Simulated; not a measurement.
The numbers below are computed, except where a source is named.
Species: Lu27+. Configuration: [Ar] 3d10 4s2 4p5.5 4d8 4f0.5 (fractional occupations, a model configuration). Level of theory: scalar-relativistic Kohn-Sham, RPBE, spin-unpolarised, spherical densities, point nucleus (a radial shooting solver on a logarithmic mesh with Libxc functionals).

Local quantities along the radius. ELF = 1/(1 + alpha^2) is the electron localisation function; alpha = (tau - tau_W)/tau_unif compares the Pauli kinetic energy density with that of the uniform gas; s = |grad rho|/(2 (3 pi^2)^(1/3) rho^(4/3)) is the reduced gradient; -r V(r) is the screened charge that the Kohn-Sham potential presents (atomic units); r v_xc is r times the local exchange-correlation potential (hartree bohr). tau is taken from the large components.

r (bohr)	ELF	alpha	s	-r V(r)	r v_xc
0.001046	0.999	0.02360	0.8564	70.64	-0.1341
0.001188	0.999	0.02413	0.8038	70.58	-0.1409
0.001362	0.999	0.02486	0.7555	70.51	-0.1496
0.001547	0.999	0.02574	0.7163	70.43	-0.1592
0.001759	0.999	0.02684	0.6827	70.35	-0.1703
0.002015	0.999	0.02830	0.6526	70.24	-0.1837
0.00229	0.999	0.03002	0.6291	70.13	-0.1978
0.002603	0.999	0.03214	0.6100	70.00	-0.2135
0.002958	0.999	0.03479	0.5950	69.86	-0.2308
0.003389	0.999	0.03833	0.5833	69.69	-0.2507
0.003852	0.998	0.04257	0.5763	69.50	-0.2711
0.004378	0.998	0.04797	0.5729	69.30	-0.2928
0.005016	0.997	0.05543	0.5735	69.05	-0.3172
0.005701	0.996	0.06470	0.5778	68.78	-0.3412
0.006479	0.994	0.07704	0.5860	68.48	-0.3658
0.007423	0.991	0.09498	0.5989	68.12	-0.3922
0.008437	0.986	0.1185	0.6152	67.75	-0.4167
0.009589	0.978	0.1517	0.6351	67.33	-0.4403
0.01099	0.960	0.2030	0.6597	66.83	-0.4635
0.01249	0.930	0.2740	0.6845	66.31	-0.4827
0.01419	0.875	0.3780	0.7076	65.73	-0.4987
0.01626	0.774	0.5396	0.7241	65.06	-0.5116
0.01848	0.640	0.7508	0.7224	64.35	-0.5201
0.021	0.495	1.010	0.6917	63.57	-0.5260
0.02406	0.379	1.280	0.6177	62.66	-0.5327
0.02735	0.331	1.420	0.5143	61.73	-0.5471
0.03108	0.346	1.374	0.4042	60.73	-0.5798
0.03561	0.426	1.160	0.3167	59.59	-0.6379
0.04047	0.541	0.9211	0.2812	58.43	-0.7060
0.046	0.651	0.7321	0.2882	57.18	-0.7742
0.05228	0.722	0.6211	0.3249	55.84	-0.8332
0.0599	0.741	0.5910	0.3818	54.31	-0.8790
0.06808	0.702	0.6521	0.4384	52.79	-0.9022
0.07737	0.599	0.8180	0.4793	51.18	-0.9058
0.08864	0.451	1.103	0.4736	49.39	-0.8952
0.1007	0.358	1.340	0.3997	47.65	-0.8928
0.1145	0.363	1.324	0.2914	45.90	-0.9336
0.1312	0.477	1.046	0.2228	44.04	-1.033
0.1491	0.623	0.7772	0.2373	42.29	-1.134
0.1695	0.722	0.6200	0.3109	40.55	-1.205
0.1942	0.743	0.5886	0.4292	38.75	-1.223
0.2207	0.657	0.7227	0.5570	37.12	-1.177
0.2508	0.435	1.140	0.6435	35.54	-1.077
0.2873	0.233	1.815	0.5480	33.95	-0.9602
0.3266	0.248	1.740	0.3047	32.65	-0.9835
0.3712	0.466	1.071	0.2013	31.56	-1.144
0.4252	0.702	0.6517	0.2852	30.51	-1.268
0.4833	0.779	0.5319	0.4500	29.65	-1.297
0.5493	0.765	0.5543	0.6773	28.95	-1.226
0.6293	0.662	0.7152	1.030	28.35	-1.040
0.7153	0.461	1.081	1.560	27.89	-0.7714
0.8129	0.213	1.920	2.459	27.62	-0.5829
0.9239	0.058	4.023	4.117	27.73	-0.7238
1.059	0.009	10.79	7.784	27.53	-0.5262
1.203	0.001	33.72	15.54	27.31	-0.3090
1.367	0.000	132.2	34.36	27.16	-0.1625
1.567	0.000	746.3	90.59	27.07	-0.07179

On this mesh the ELF has minima near r = 0.027, 0.10, 0.29 bohr, which separate the shells, and maxima near 0.060 (0.74), 0.19 (0.74), 0.48 (0.78).

Run time: the run behind this took 0.12 s (wall time) on one thread of Arm Neoverse V2. The host was shared with other jobs, which can slow a run.
